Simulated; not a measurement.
Polarisabilities and homonuclear dispersion coefficients (atomic units). All-electron calculation, scalar-relativistic Kohn-Sham, LB94 model potential, spin-polarised, spherical densities, finite nucleus; open shells are filled with parallel spins first (spin-orbit coupling, left out, can overturn this in heavy ions); Fermi nuclear charge, rms radius of each element as measured or else 0.836 A^(1/3) + 0.57 fm. Program: a radial shooting solver on a logarithmic mesh with Libxc functionals. Response by self-consistent Sternheimer equations with the Hartree and adiabatic LDA kernel, the relativistic mass of each level held fixed and spin-orbit coupling left out. For heavy and open-shell atoms this level of theory can miss by tens of per cent. "Uncoupled" leaves out the induced potential. Quadrupole and octupole values are given only where no p, d or f shell is open.

\begin{tabular}{lrrrrrrrr}
species & configuration & alpha1 (bohr^3) & alpha1, uncoupled & alpha2 (bohr^5) & alpha3 (bohr^7) & C6 & C8 & recommended alpha1 \\ \hline
Ga & [Ar] 3d10 4s2 4p1 & 42.20 & 58.93 & - & - & 313.6 & - & 50 +/- 3 \\
Gd2+ & [Xe] 4f7 5d1 & 11.32 & 17.61 & - & - & 67.40 & - & - \\
Cf3+ & [Rn] 5f9 & 7.455 & 16.19 & - & - & 53.26 & - & - \\
Pb & [Hg] 6p2 & 52.90 & 76.69 & - & - & 572.8 & - & 47 +/- 3 \\
Pd & [Kr] 4d10 & 20.94 & 35.01 & 275.9 & 2060 & 149.0 & 5046 & 26.14 +/- 0.1 \\
Dy+ & [Xe] 4f10 6s1 & 51.64 & 76.68 & - & - & 393.0 & - & - \\
I2+ & [Kr] 4d10 5s2 5p3 & 13.50 & 22.24 & - & - & 93.67 & - & - \\
\end{tabular}

Recommended values: Schwerdtfeger and Nagle, table of static dipole polarisabilities (2023 update), measured or computed.

Time and hardware: 7 timed runs behind this needed 1.2 to 4.5 s of wall time each (median 1.8 s), on one thread (processor not recorded).
